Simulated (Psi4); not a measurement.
F$_{5}$Sb, charge +1, doublet, geometry from GFN2-xTB (a state made from the parent by changing its charge; the spin is typed, not shown lowest) (core potentials on Sb), with bond 3-1 at 1.6 times its length.

Here is a job for Psi4.
```
memory 2 GB

molecule mol {
1 2
  Sb    0.009643   -0.003026   -0.014232
  F     1.003924   -0.641410    1.577068
  F    -2.523332    1.442489   -1.260731
  F     0.602389    1.821425    0.485191
  F     1.085255   -0.500532   -1.486420
  F    -1.172746   -1.562758    0.298105
}

set basis def2-svp
set reference uks

energy('pbe0')
print_variables()
```

Q: What does this run give for the nuclear repulsion energy, <S^2>, total energy?

A: 
```
Item                             Value
------------------------  ------------
nuclear repulsion energy   385.7307 Eh
<S^2>                            0.753
total energy              -738.0624 Eh
```

These values belong to the state on which the SCF converged, which isn't shown to be the lowest.
